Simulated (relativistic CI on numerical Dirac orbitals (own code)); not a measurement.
Md4+: 6s photoemission

Computed with this model: Dirac-Coulomb-Breit CI, separate exchange-only KLI orbitals for each configuration, model QED, valence Slater integrals scaled by 0.8, multiplet model of photoemission in the sudden approximation; configurations [Rn] 5f11 → [Xe] 4f14 5d10 5f11 6s 6p6; 300 K; Lorentzian 2 eV and Gaussian 0.6 eV FWHM. Energies are those of the free ion, without screening or charge transfer. The energies are binding energies and can lie tens of eV above those of solids. Without intra-shell correlation the exchange splitting of an s hole comes out too large, often by half or more. S is read from ⟨S²⟩ = S(S + 1).

Computed curve for free ion, scaled to 100 at the maximum (points under 2 are left out and the grid is thinned):

| Energy (eV) | Intensity |
| --- | --- |
| 109.2 | 2.1 |
| 109.6 | 2.3 |
| 110.2 | 2.7 |
| 110.6 | 3.0 |
| 111.0 | 3.4 |
| 111.6 | 4.1 |
| 112.0 | 4.7 |
| 112.4 | 5.4 |
| 112.8 | 6.3 |
| 113.4 | 8.3 |
| 113.8 | 10.1 |
| 114.2 | 12.6 |
| 114.8 | 18.5 |
| 115.2 | 24.9 |
| 115.6 | 34.9 |
| 116.2 | 60.1 |
| 116.6 | 82.1 |
| 117.0 | 97.8 |
| 117.6 | 95.0 |
| 118.0 | 85.3 |
| 118.4 | 73.4 |
| 118.8 | 59.7 |
| 119.4 | 46.3 |
| 119.8 | 44.6 |
| 120.2 | 45.0 |
| 120.8 | 38.5 |
| 121.2 | 30.1 |
| 121.6 | 22.9 |
| 122.2 | 15.6 |
| 122.6 | 12.1 |
| 123.0 | 9.5 |
| 123.6 | 6.9 |
| 124.0 | 5.7 |
| 124.4 | 4.8 |
| 124.8 | 4.1 |
| 125.4 | 3.4 |
| 125.8 | 3.0 |
| 126.2 | 2.7 |
| 126.8 | 2.3 |
| 127.2 | 2.1 |

The ground state has S = 1.41, and the centroid lies at 118.09 eV.
